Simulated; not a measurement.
A set of 12 reactions (atomization), with CCSD(T)/CBS values in kJ/mol:

```csv
reaction,ΔE
`F[B]([SiH3])[AlH][AsH2]` → Al• + As• + B• + F• + 6 H• + Si•,3189.6
`[F][In]([SH])[SH]` → F• + 2 H• + In• + 2 S•,1694.2
`O=CO[SiH3]` → C• + 4 H• + 2 O• + Si•,3057.7
`CCCCSC` → 5 C• + 12 H• + S•,6913.3
`C=C1SC1F` → 3 C• + F• + 3 H• + S•,3237.3
`F[Si](F)(F)[Si](F)(F)F` → 6 F• + 2 Si•,3771.9
`C[N](C)[Zn][Br]` → Br• + 2 C• + 6 H• + N• + Zn (atom),3688.4
`CN(C)[B]O`• → B• + 2 C• + 7 H• + N• + O•,4624.4
`NP(S)[SeH]` → 4 H• + N• + P• + S• + Se•,2305.0
`FC(F)(F)C1=CC(C(F)(F)F)=[O+][Sn-]([Cl])[O]1` → 5 C• + Cl• + 6 F• + H• + 2 O• + Sn•,7092.1
`N=[C]([SiH3])[GeH3]` → C• + Ge• + 7 H• + N• + Si•,3460.1
`[OH][GeH2][SiH](O)F` → F• + Ge• + 5 H• + 2 O• + Si•,3500.3
```

Computed with an electronic-structure code on PBE0-D4/def2-TZVP structures; ΔE is electronic, products minus reactants. CCSD(T)/CBS adds triple-zeta CCSD(T) − MP2 to the extrapolated MP2 energy (def2 sets, frozen cores). This one scheme is used for every species, atoms too. Functionals use def2-TZVPP. B3LYP here is the variant with VWN-RPA as its local correlation; programs differ in this. No spin–orbit coupling; open shells (•) take unrestricted orbitals. Spin–orbit coupling would lower the free atoms: a little for Al, B, C, Cl, F, O, S, Si; clearly for Br, Ge, Se; strongly for In, Sn. def2 core potentials past Kr. For As, Br, Ge, In, Se, Sn outer-core shells are correlated without core-valence functions, so the limit isn't a true one: a few kJ/mol of doubt a bond, and 10 to 20 or more in all where bonds break to atoms. Scalar relativity is left out up to krypton. Each species was taken in one conformer, which may not be the lowest.

**Question.** Give the mean, mean absolute and largest difference (level minus CCSD(T)/CBS, kJ/mol) for: PBE-D4, r2SCAN-D4, PBE0-D4, B3LYP-D4, ωB97X-V, B2PLYP, r2SCAN, B3LYP, HF/def2-TZVPP, CCSD(T)/def2-TZVPP, HF/def2-QZVPP, MP2/def2-QZVPP, SCS-MP2/def2-QZVPP, CCSD/CBS(def2). (An estimate is asked.)

**Answer.** The calculation gave: 
```
             level     mean  mean absolute  largest
            PBE-D4     93.4           95.3    427.0
         r2SCAN-D4     15.2           26.9    106.9
           PBE0-D4     -2.7           47.9   -102.8
          B3LYP-D4    -16.0           27.9    -87.6
           ωB97X-V     13.9           21.1     44.2
            B2PLYP    -53.7           53.7    -89.9
            r2SCAN      8.9           24.7     90.3
             B3LYP    -56.3           56.8   -128.5
     HF/def2-TZVPP  -1140.1         1140.1  -2408.4
CCSD(T)/def2-TZVPP   -114.6          114.6   -236.5
     HF/def2-QZVPP  -1132.3         1132.3  -2394.6
    MP2/def2-QZVPP     46.1           63.4    285.9
SCS-MP2/def2-QZVPP     12.9           20.4     56.9
    CCSD/CBS(def2)    -70.3           70.3   -201.6
```

The largest T1 diagnostic in the set is 0.018, for Al• (customary mark 0.045).

CCSD(T)/CBS is a level of theory with its own doubt, and the functionals carry their triple-zeta basis error, so these figures describe this set and don't rank the functionals.

Wall-clock times of runs on species here (6 to 18 atoms): PBE-D4/def2-TZVPP single point (12 runs), 1.3 to 7.5 s each on 2 to 11 threads, plus one NVIDIA H100 GPU for 3 of the runs; r2SCAN-D4/def2-TZVPP single point (12 runs), 1.9 to 11 s each on 2 to 11 threads, plus one NVIDIA H100 GPU for 3 of the runs; B3LYP-D4/def2-TZVPP single point (12 runs), 2.6 to 14 s each on 2 to 11 threads, plus one NVIDIA H100 GPU for 3 of the runs; MP2/def2-QZVPP single point (11 runs), 3.6 to 43 s each on 2 to 11 threads, plus one NVIDIA H100 GPU for 4 of the runs; PBE0-D4/def2-TZVP relaxation (12 runs), 7.5 s to 2.7 min each on 2 to 11 threads, plus one NVIDIA H100 GPU for 5 of the runs; PBE0-D4/def2-TZVP vibrational analysis (10 runs), 55 s to 6.3 min each on 2 to 11 threads, plus one NVIDIA H100 GPU for 4 of the runs. They ran on various AMD EPYC, Arm Neoverse and Intel Xeon processors (where recorded). Some hosts and some GPUs were shared with other jobs. The program was a development build.
